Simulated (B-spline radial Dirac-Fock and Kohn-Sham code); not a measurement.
# Subshell cross sections of Rn⁶⁺, photon energy 10100 eV

System: the Rn⁶⁺ ion, configuration [Xe] 4f14 5d10 6s2.

Input file task.json (cfg lists n, l and occupation; rrms is the nuclear radius in fm):

```json
{"items": [{
  "Z": 86,
  "q": 6,
  "cfg": [[1, 0, 2], [2, 0, 2], [2, 1, 6], [3, 0, 2], [3, 1, 6], [3, 2, 10], [4, 0, 2], [4, 1, 6], [4, 2, 10], [4, 3, 14], [5, 0, 2], [5, 1, 6], [5, 2, 10], [6, 0, 2]],
  "A": 222,
  "rrms": 5.6915,
  "do": ["binding", "quiet", "photo", "scan"],
  "hv": [32.4, 40.81, 100.0, 150, 1253.6, 2920.0, 2984.4, 3660.0, 4000, 10000.0, 10100.0, 15000, 33900.0, 59318.2, 100000, 124000.0]
}]}
```

Run with: `python xray_run.py task.json out`

Level of theory: Dirac-Hartree-Slater photoionisation with all multipoles and Dirac-Fock thresholds; a radial finite-basis atomic code. The asymmetry parameter β is from the dipole term alone. Kinetic energies are from the vacuum level.

```tsv
subshell	electrons	binding (eV)	kinetic (eV)	σ (kb)	β
3s	2	4564.1	5535.9	4.75	1.88
3p1/2	2	4238.7	5861.3	6.56	1.59
3p3/2	4	3617.7	6482.3	11.6	1.70
3d3/2	4	3095.7	7004.3	7.30	1.30
3d5/2	6	2967.7	7132.3	9.38	1.18
4s	2	1179.2	8920.8	1.39	1.89
4p1/2	2	1035.3	9064.7	1.68	1.64
4p3/2	4	878.0	9222.0	2.84	1.76
4d3/2	4	645.6	9454.4	1.56	1.32
4d5/2	6	616.3	9483.7	1.99	1.16
4f5/2	6	310.5	9789.5	0.210	0.77
4f7/2	8	303.7	9796.3	0.253	0.74
5s	2	295.2	9804.8	0.334	1.90
5p1/2	2	240.9	9859.1	0.363	1.64
5p3/2	4	208.2	9891.8	0.598	1.76
5d3/2	4	127.1	9972.9	0.254	1.31
5d5/2	6	122.6	9977.4	0.322	1.15
6s	2	88.23	10011.8	0.0729	1.90
```

Branching ratios of the spin-orbit partners (statistical value in brackets): 3p 1.77 (2.00), 3d 1.28 (1.50), 4p 1.70 (2.00), 4d 1.28 (1.50), 4f 1.21 (1.33), 5p 1.64 (2.00), 5d 1.27 (1.50).

Values without a named source are computed, but for edge energies of neutral atoms, which are taken from tables.
